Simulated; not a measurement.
Np2+, 91 electrons, occupied as [Rn] 5f5 (the NIST ground configuration).

Method: Dirac Kohn-Sham, BLYP, spin-unpolarised, spherical densities, finite nucleus; open shells fill j = l - 1/2 first; Fermi nuclear charge, rms radius 5.7436 fm; computed with a radial shooting solver on a logarithmic mesh with Libxc functionals.

Energy parts (hartree):
total: -28860.7738
kinetic: 35499.1712
electron-nucleus: -74588.1890
Hartree: 10717.5825
exchange-correlation: -489.3385

Orbitals (lengths in bohr, moments of r in powers of bohr; <r^-3> diverges for s and p1/2; r(max) is where P^2 peaks):
| orbital | occ. | eigenvalue (hartree) | <r^4> | <r> | r(max) | <r^-3> |
|---|---|---|---|---|---|---|
| 1s1/2 | 2 | -4364.103 | 1.853e-07 | 0.01344 | 0.007972 | - |
| 2s1/2 | 2 | -818.7498 | 0.00002500 | 0.05562 | 0.04778 | - |
| 2p1/2 | 2 | -790.7097 | 0.00001422 | 0.04494 | 0.03397 | - |
| 2p3/2 | 4 | -642.2553 | 0.00002734 | 0.05530 | 0.04303 | 36760 |
| 3s1/2 | 2 | -207.6516 | 0.0008884 | 0.1448 | 0.1349 | - |
| 3p1/2 | 2 | -194.6909 | 0.0007505 | 0.1359 | 0.1247 | - |
| 3p3/2 | 4 | -160.3909 | 0.001208 | 0.1545 | 0.1427 | 9160 |
| 3d3/2 | 4 | -139.6021 | 0.0007625 | 0.1332 | 0.1096 | 1632 |
| 3d5/2 | 6 | -132.6814 | 0.0008734 | 0.1387 | 0.1144 | 1248 |
| 4s1/2 | 2 | -53.48398 | 0.01794 | 0.3146 | 0.3000 | - |
| 4p1/2 | 2 | -47.58547 | 0.01819 | 0.3126 | 0.2957 | - |
| 4p3/2 | 4 | -38.59419 | 0.02802 | 0.3494 | 0.3305 | 2430 |
| 4d3/2 | 4 | -29.13250 | 0.02923 | 0.3456 | 0.3181 | 407.0 |
| 4d5/2 | 6 | -27.48382 | 0.03292 | 0.3566 | 0.3281 | 302.8 |
| 4f5/2 | 6 | -15.04087 | 0.03452 | 0.3449 | 0.2783 | 75.20 |
| 4f7/2 | 8 | -14.60726 | 0.03656 | 0.3503 | 0.2827 | 70.28 |
| 5s1/2 | 2 | -12.19444 | 0.3209 | 0.6540 | 0.6219 | - |
| 5p1/2 | 2 | -9.87946 | 0.3838 | 0.6793 | 0.6390 | - |
| 5p3/2 | 4 | -7.72441 | 0.5986 | 0.7590 | 0.7111 | 579.6 |
| 5d3/2 | 4 | -4.32253 | 1.019 | 0.8492 | 0.7671 | 80.28 |
| 5d5/2 | 6 | -4.00346 | 1.166 | 0.8777 | 0.7909 | 58.77 |
| 6s1/2 | 2 | -2.18684 | 8.074 | 1.455 | 1.328 | - |
| 6p1/2 | 2 | -1.52570 | 13.38 | 1.632 | 1.452 | - |
| 6p3/2 | 4 | -1.18815 | 23.73 | 1.879 | 1.655 | 86.22 |
| 7s1/2 | 0 | -0.53242 | 283.2 | 3.563 | 3.239 | - |
| 5f5/2 | 5 | -0.52376 | 16.79 | 1.455 | 1.026 | 6.024 |
| 6d3/2 | 0 | -0.49279 | 132.6 | 2.799 | 2.294 | 5.762 |
| 5f7/2 | 0 | -0.49125 | 20.03 | 1.509 | 1.048 | 5.403 |
| 6d5/2 | 0 | -0.47047 | 154.9 | 2.916 | 2.399 | 4.075 |

The highest occupied level is 5f5/2 at -14.252 eV. The configuration is held as typed, so some empty levels lie below it. The electron density at the nucleus is 6.757e+06 e/bohr^3. The density falls to 0.001 e/bohr^3 at r = 3.83 bohr. Summed over all electrons, <r^2> = 57.90 bohr^2, which gives a Langevin (diamagnetic) susceptibility term of -45.9 x 10^-6 cm^3/mol. For comparison, the ionisation energy in NIST's Atomic Spectra Database is 19.7 eV (semi-empirical). In exact Kohn-Sham theory the highest level is minus the ionisation energy, but local and semilocal functionals leave it too shallow, through self-interaction and a potential that decays too fast; potentials with the right tail come closer.

Beside tabulated values, note that spin-unpolarised runs miss the spin-polarisation part of the exchange energy of open shells.

Run time: the calculation behind this took 0.25 s of wall time on one thread (processor not recorded).
